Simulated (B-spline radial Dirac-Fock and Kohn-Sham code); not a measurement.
Spin-orbit splitting of the 5d hole in neutral atoms, Au to U. Calculated with a B-spline atomic structure program, using Dirac-Fock ΔSCF + Breit + QED.

| Z | element | 5d3/2 (eV) | 5d5/2 (eV) | splitting (eV) |
| --- | --- | --- | --- | --- |
| 79 | Au | 11.07 | 9.59 | 1.477 |
| 80 | Hg | 15.14 | 13.35 | 1.784 |
| 81 | Tl | 21.34 | 19.19 | 2.157 |
| 82 | Pb | 27.71 | 25.15 | 2.557 |
| 83 | Bi | 34.30 | 31.31 | 2.986 |
| 84 | Po | 41.12 | 37.68 | 3.444 |
| 85 | At | 48.19 | 44.25 | 3.934 |
| 86 | Rn | 55.49 | 51.03 | 4.456 |
| 87 | Fr | 67.72 | 62.72 | 5.002 |
| 88 | Ra | 80.26 | 74.67 | 5.585 |
| 89 | Ac | 91.63 | 85.42 | 6.208 |
| 90 | Th | 103.0 | 96.13 | 6.868 |
| 91 | Pa | 105.5 | 98.05 | 7.417 |
| 92 | U | 112.1 | 104.0 | 8.061 |

Q: How does the splitting scale with Z?

A: A power law fitted over this range goes as Z^11.05. A fit of the fourth root gives (Z − 53.9)⁴, with a largest misfit of 8.5 %.
